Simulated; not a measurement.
Polarisability of neutral berkelium, [Rn] 5f9 7s2, at imaginary frequency. Calculated with a radial shooting solver on a logarithmic mesh with Libxc functionals: non-relativistic Kohn-Sham, LB94 model potential, spin-unpolarised, spherical densities, point nucleus; relativity is left out, which matters for an element this heavy. Response by self-consistent Sternheimer equations with the Hartree and adiabatic LDA kernel.

| w (hartree) | alpha1(iw) (bohr^3) |
|---|---|
| 0.00266 | 181.1 |
| 0.0143 | 178.2 |
| 0.0360 | 163.9 |
| 0.0697 | 130.5 |
| 0.118 | 87.50 |
| 0.186 | 52.62 |
| 0.280 | 31.11 |
| 0.413 | 19.11 |
| 0.605 | 12.28 |
| 0.892 | 7.988 |
| 1.35 | 4.989 |
| 2.12 | 2.847 |
| 3.59 | 1.403 |
| 6.94 | 0.5283 |
| 17.5 | 0.1182 |

Static values: alpha1 = 181.2 bohr^3 (26.85 angstrom^3; uncoupled 342.1). C6 = 2941, triple-dipole C9 = 381100 atomic units. One-pole (London) frequency 4 C6 / (3 alpha1^2) = 0.119 hartree, against 0.218 for minus the highest occupied eigenvalue. Recommended static value: 125 bohr^3 (Schwerdtfeger and Nagle, 2023 table).

Beside tabulated values, note that spin-unpolarised runs miss the spin-polarisation part of the exchange energy of open shells.

Time and hardware: the run behind this took 1.4 s (wall time) on one thread (processor not recorded).
